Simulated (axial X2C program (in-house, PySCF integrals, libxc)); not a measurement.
What spin–orbit coupling does to NhH⁺

All values were computed with an in-house all-electron X2C program for linear molecules (integrals from PySCF). Spin-free means the one-electron spin-free X2C Hamiltonian; two-component (2c) means X2C with spin–orbit coupling and atomic mean-field two-electron Coulomb and Gaunt terms, so the difference of the two also holds small scalar two-electron terms. Basis: Nh dyall-cv3z [14s16p11d8f1g], H dyall-v3z [6s2p1d] (cores contracted in-house); Gaussian nuclei, density fitting, unrestricted open shells. Masses: Nh 286 u (mass number), H 1.008 u.

Spin-free state: M_S = 1/2, Λ = 0 (beyond evenly filled blocks: σα); fragments Nh+ + H.

```tsv
level	Re (Å)	ωe (cm⁻¹)	De (eV)	μ (D)
PBE0	2.861	274.7	0.075	0.65
```

Dipoles are positive if H is the positive end and refer to the centre of mass.

Two-component determinant lowest at the distance of the search:

Ω = 1/2 (⟨Sz⟩ = 0.48, ⟨Lz⟩ = 0.02 at PBE0); fragments Nh+ + H.

```tsv
level	Re (Å)	ωe (cm⁻¹)	De (eV)	μ (D)
PBE0	2.471	276.9	0.137	1.15
```

From the two tables, how do the constants change at the PBE0 level (2c against spin-free)?

At the PBE0 level Re falls by 0.390 Å and ωe goes up by 2.2 cm⁻¹; De changes by 0.062 eV.

Occupations by symmetry block were frozen at the best pattern of an incomplete PBE0 search. De is counted from the lowest determinant-based energies of the atoms at the same level, without counterpoise correction. Density functionals use the spin component along the axis (collinear). The bond is weak and the correlated curve of this state has no minimum in the scanned range, so this well may be an artefact of the functional.

Of two timed runs behind this (inputs of 2 atoms), the shorter took 6.2 s of wall time and the longer 9.7 s, on one thread of Arm Neoverse V1. The hosts were shared with other jobs.
